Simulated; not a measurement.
C2H5ClSi (SMILES C#C.[SiH3]Cl), singlet: a trajectory.

The input file, in.yaml:

```yaml
crystal:
  periodic: [false, false, false]
  atoms:
    - {symbol: C, position_ang: [0.753682, -0.045612, -1.884785]}
    - {symbol: C, position_ang: [-0.214667, 0.556636, -2.249921]}
    - {symbol: H, position_ang: [1.609775, -0.581887, -1.547034]}
    - {symbol: H, position_ang: [-1.073365, 1.091900, -2.581301]}
    - {symbol: Si, position_ang: [-0.332974, -0.140249, 1.654101]}
    - {symbol: Cl, position_ang: [1.483426, -1.102101, 1.517127]}
    - {symbol: H, position_ang: [-0.754627, -0.189776, 3.073725]}
    - {symbol: H, position_ang: [-1.310365, -0.850859, 0.801591]}
    - {symbol: H, position_ang: [-0.160884, 1.261948, 1.216597]}
basis:
  gaussian: {orbitals: def2-SVP}
hamiltonian: {xc: pbe0, dispersion: d4}
md: {n_steps: 30, timestep: 0.75, temperature: 300, ensemble: nve, seed: 224, initial_velocities: maxwell_boltzmann}
```

Run by:

```bash
dft run in.yaml --threads 4 --pin off --events-out ev --progress --plain --max-ram 9574MiB
```

What the program printed:

```
Functional definition: PBE0
  name "PBE0"
  cite "Adamo & Barone, J. Chem. Phys. 110, 6158 (1999) doi:10.1063/1.478522"
  cite "Perdew, Burke & Ernzerhof, Phys. Rev. Lett. 77, 3865 (1996) doi:10.1103/PhysRevLett.77.3865"
  parent pbe
  parameter a = 0.25
  parameter kappa = 0.804
  parameter beta = 0.06672455060314922
  exchange = (1 - a)*pbe_x(kappa = kappa, mu = beta*pi^2/3) + a*exact_x
  correlation = pbe_c(beta = beta)
954 factors; integrals over basis functions are off by at most 1.6e-4 eV
mean field evaluation 1: about -22533.0894 eV, gradient 3.3e1 eV
mean field evaluation 2: about -22533.9648 eV, gradient 2.8e1 eV
mean field evaluation 4: about -22536.0292 eV, gradient 7.5e-1 eV
mean field evaluation 8: about -22536.0532 eV, gradient 1.1e-2 eV
mean field -22536.05316857 eV, -828.1846784596 hartree, gradient 1.5e-5 eV, S^2 0.000000; 0 other end points of the search recorded, 0 dependent functions left out
the calculation of the forces begins
reference -22536.05319441 eV, -828.1846794091 hartree; 24, 24 occupied and 65, 65 virtual orbitals, 954 factors
md step     0: t =     0.00 fs  T =   300.0 K  F+E_penalty+E_count = -22536.19480713 eV  E_kin = 0.271446 eV  conserved = -22535.92336113 eV  (24 SCF iters)
md step     1: t =     0.75 fs  T =   294.9 K  F+E_penalty+E_count = -22536.19007668 eV  E_kin = 0.266869 eV  conserved = -22535.92320810 eV  (29 SCF iters, 3 dispersion substeps)
md step     2: t =     1.50 fs  T =   278.1 K  F+E_penalty+E_count = -22536.17432252 eV  E_kin = 0.251587 eV  conserved = -22535.92273541 eV  (28 SCF iters, 3 dispersion substeps)
md step     3: t =     2.25 fs  T =   256.9 K  F+E_penalty+E_count = -22536.15469623 eV  E_kin = 0.232414 eV  conserved = -22535.92228195 eV  (28 SCF iters, 3 dispersion substeps)
md step     4: t =     3.00 fs  T =   238.9 K  F+E_penalty+E_count = -22536.13825533 eV  E_kin = 0.216149 eV  conserved = -22535.92210671 eV  (30 SCF iters, 3 dispersion substeps)
md step     5: t =     3.75 fs  T =   227.3 K  F+E_penalty+E_count = -22536.12787914 eV  E_kin = 0.205626 eV  conserved = -22535.92225359 eV  (30 SCF iters, 3 dispersion substeps)
md step     6: t =     4.50 fs  T =   219.8 K  F+E_penalty+E_count = -22536.12146262 eV  E_kin = 0.198899 eV  conserved = -22535.92256315 eV  (31 SCF iters, 3 dispersion substeps)
md step     7: t =     5.25 fs  T =   211.7 K  F+E_penalty+E_count = -22536.11436431 eV  E_kin = 0.191592 eV  conserved = -22535.92277190 eV  (30 SCF iters, 3 dispersion substeps)
md step     8: t =     6.00 fs  T =   199.8 K  F+E_penalty+E_count = -22536.10344576 eV  E_kin = 0.180740 eV  conserved = -22535.92270568 eV  (29 SCF iters, 3 dispersion substeps)
md step     9: t =     6.75 fs  T =   184.8 K  F+E_penalty+E_count = -22536.08965945 eV  E_kin = 0.167198 eV  conserved = -22535.92246167 eV  (30 SCF iters, 3 dispersion substeps)
md step    10: t =     7.50 fs  T =   170.5 K  F+E_penalty+E_count = -22536.07657319 eV  E_kin = 0.154238 eV  conserved = -22535.92233567 eV  (30 SCF iters, 3 dispersion substeps)
md step    11: t =     8.25 fs  T =   158.7 K  F+E_penalty+E_count = -22536.06608308 eV  E_kin = 0.143616 eV  conserved = -22535.92246712 eV  (31 SCF iters, 3 dispersion substeps)
md step    12: t =     9.00 fs  T =   147.9 K  F+E_penalty+E_count = -22536.05644539 eV  E_kin = 0.133809 eV  conserved = -22535.92263652 eV  (31 SCF iters, 3 dispersion substeps)
md step    13: t =     9.75 fs  T =   135.7 K  F+E_penalty+E_count = -22536.04536814 eV  E_kin = 0.122822 eV  conserved = -22535.92254583 eV  (31 SCF iters, 3 dispersion substeps)
md step    14: t =    10.50 fs  T =   123.9 K  F+E_penalty+E_count = -22536.03430791 eV  E_kin = 0.112129 eV  conserved = -22535.92217848 eV  (31 SCF iters, 3 dispersion substeps)
md step    15: t =    11.25 fs  T =   118.2 K  F+E_penalty+E_count = -22536.02878412 eV  E_kin = 0.106978 eV  conserved = -22535.92180580 eV  (25 SCF iters, 3 dispersion substeps)
md step    16: t =    12.00 fs  T =   124.5 K  F+E_penalty+E_count = -22536.03441169 eV  E_kin = 0.112686 eV  conserved = -22535.92172577 eV  (26 SCF iters, 3 dispersion substeps)
md step    17: t =    12.75 fs  T =   144.0 K  F+E_penalty+E_count = -22536.05237199 eV  E_kin = 0.130327 eV  conserved = -22535.92204501 eV  (24 SCF iters, 3 dispersion substeps)
md step    18: t =    13.50 fs  T =   171.4 K  F+E_penalty+E_count = -22536.07770925 eV  E_kin = 0.155080 eV  conserved = -22535.92262886 eV  (31 SCF iters, 3 dispersion substeps)
md step    19: t =    14.25 fs  T =   197.0 K  F+E_penalty+E_count = -22536.10139527 eV  E_kin = 0.178226 eV  conserved = -22535.92316966 eV  (31 SCF iters, 3 dispersion substeps)
md step    20: t =    15.00 fs  T =   212.0 K  F+E_penalty+E_count = -22536.11514570 eV  E_kin = 0.191822 eV  conserved = -22535.92332410 eV  (30 SCF iters, 3 dispersion substeps)
md step    21: t =    15.75 fs  T =   214.1 K  F+E_penalty+E_count = -22536.11668856 eV  E_kin = 0.193748 eV  conserved = -22535.92294056 eV  (30 SCF iters, 3 dispersion substeps)
md step    22: t =    16.50 fs  T =   209.5 K  F+E_penalty+E_count = -22536.11186097 eV  E_kin = 0.189573 eV  conserved = -22535.92228758 eV  (30 SCF iters, 3 dispersion substeps)
md step    23: t =    17.25 fs  T =   208.3 K  F+E_penalty+E_count = -22536.11040365 eV  E_kin = 0.188487 eV  conserved = -22535.92191682 eV  (30 SCF iters, 3 dispersion substeps)
md step    24: t =    18.00 fs  T =   216.4 K  F+E_penalty+E_count = -22536.11785433 eV  E_kin = 0.195760 eV  conserved = -22535.92209385 eV  (30 SCF iters, 3 dispersion substeps)
md step    25: t =    18.75 fs  T =   231.2 K  F+E_penalty+E_count = -22536.13169174 eV  E_kin = 0.209175 eV  conserved = -22535.92251720 eV  (30 SCF iters, 3 dispersion substeps)
md step    26: t =    19.50 fs  T =   246.2 K  F+E_penalty+E_count = -22536.14555279 eV  E_kin = 0.222787 eV  conserved = -22535.92276603 eV  (29 SCF iters, 3 dispersion substeps)
md step    27: t =    20.25 fs  T =   257.1 K  F+E_penalty+E_count = -22536.15542873 eV  E_kin = 0.232669 eV  conserved = -22535.92275947 eV  (29 SCF iters, 3 dispersion substeps)
md step    28: t =    21.00 fs  T =   263.6 K  F+E_penalty+E_count = -22536.16116091 eV  E_kin = 0.238469 eV  conserved = -22535.92269151 eV  (29 SCF iters, 3 dispersion substeps)
md step    29: t =    21.75 fs  T =   266.3 K  F+E_penalty+E_count = -22536.16373763 eV  E_kin = 0.240998 eV  conserved = -22535.92273952 eV  (29 SCF iters, 3 dispersion substeps)
md step    30: t =    22.50 fs  T =   264.8 K  F+E_penalty+E_count = -22536.16255747 eV  E_kin = 0.239640 eV  conserved = -22535.92291712 eV  (26 SCF iters, 3 dispersion substeps)
Total energy: -22536.16258371 eV, -828.1886993919 hartree
Atom 0 at     0.708317    -0.113110    -1.872525 Å, force    -0.414252     0.275262    -0.150306 eV/Å
Atom 1 at    -0.146434     0.605537    -2.354073 Å, force    -0.244435     0.049407    -0.219730 eV/Å
Atom 2 at     1.438373    -0.763743    -1.410954 Å, force    -0.104709     0.177670    -0.070747 eV/Å
Atom 3 at    -0.932382     1.214804    -2.829473 Å, force     0.753071    -0.493013     0.473683 eV/Å
Atom 4 at    -0.367736    -0.148919     1.729616 Å, force     0.379059    -0.384406    -0.189529 eV/Å
Atom 5 at     1.506954    -1.083615     1.485546 Å, force    -0.452734     0.163352     0.110803 eV/Å
Atom 6 at    -0.842271    -0.422390     3.129792 Å, force     0.155381     0.221176    -0.202516 eV/Å
Atom 7 at    -1.331391    -0.775621     0.776586 Å, force     0.069949     0.068114     0.048798 eV/Å
Atom 8 at    -0.153187     1.291338     1.399257 Å, force    -0.141329    -0.077562     0.199544 eV/Å
Dipole moment:    -0.327427     0.165874     0.049788 e Å

[the SCF lines of later steps are left out]
```

The run took about 32 s on 4 CPU threads of an Arm Neoverse V1 (shared host).
